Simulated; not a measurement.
The same path of Cl2GaH2N + H2 (8 atoms, charge 0, multiplicity 1) was run 3 times with different band settings. Lost on the way: H7–H8. Made: Ga1–H7, N2–H8.

These are results of RKS PBE0-D4/def2-SVP, not measurements.

Relaxed end points:

```xyz
8
Properties=species:S:1:pos:R:3
Ga -0.011 -0.191 0.335
N 0.018 -0.390 2.116
H -0.783 -0.717 2.641
H 0.878 -0.408 2.649
Cl 1.780 0.244 -0.744
Cl -1.826 -0.428 -0.763
H -0.539 2.576 0.436
H -0.486 2.328 1.155
```

```xyz
8
Properties=species:S:1:pos:R:3
Ga -0.177 0.704 -0.042
N -0.112 0.302 2.015
H -0.821 -0.410 2.203
H 0.807 -0.098 2.214
Cl 1.823 -0.067 -0.476
Cl -1.762 -0.735 -0.493
H -0.459 2.223 -0.233
H -0.269 1.094 2.639
```

Common settings: climbing image yes; spring 5.0 eV/Å²; optimiser quadratic models (default); force threshold 0.03 eV/Å; iteration limit 60; end points relaxed.

| run | movable images | start path |
| --- | --- | --- |
| 1 | 5 | through a guess of the saddle point |
| 2 | 5 | straight line |
| 3 | 2 | through a guess of the saddle point |

Task: What does each run give, and how far can it be trusted?

Result: Run 1: converged after 9 iterations, highest image 0.756 eV above the first end. Neighbouring images differ by up to 1.4 eV, so the band resolves the path poorly. A vibrational analysis at the climbing image gives one clearly imaginary mode, 1205i cm⁻¹: a first-order saddle point.
Run 2: converged after 11 iterations, highest image 0.756 eV above the first end. Neighbouring images differ by up to 1.4 eV, so the band resolves the path poorly. Another band between the same ends (5 images) ends at a top of the same energy, where a vibrational analysis finds 1 clearly imaginary mode.
Run 3: converged after 16 iterations, highest image 0.756 eV above the first end. Neighbouring images differ by up to 1.7 eV, so the band resolves the path poorly. Another band between the same ends (5 images) ends at a top of the same energy, where a vibrational analysis finds 1 clearly imaginary mode. So few images can step over the top or miss a turn of the path.
The orbitals stay closed-shell, which can raise the energy where a bond breaks towards radicals; this wasn't checked here.

Wall times: PBE0-D4/def2-SVP relaxation (2 runs, 8 atoms), 31 to 36 s each; PBE0-D4/def2-SVP vibrational analysis, 86 s; PBE0-D4/def2-SVP path search (3 runs, 8 atoms), 94 s to 2.7 min each. They ran on 2 threads of Arm Neoverse V1. Launch command: `dft run input.yaml --threads 2 --pin off --max-ram 3072MiB --backend cpu --events-out ev --progress --plain --runs-dir out`. Each time covers all that its run computed. The hosts were shared, and the program was a development build.
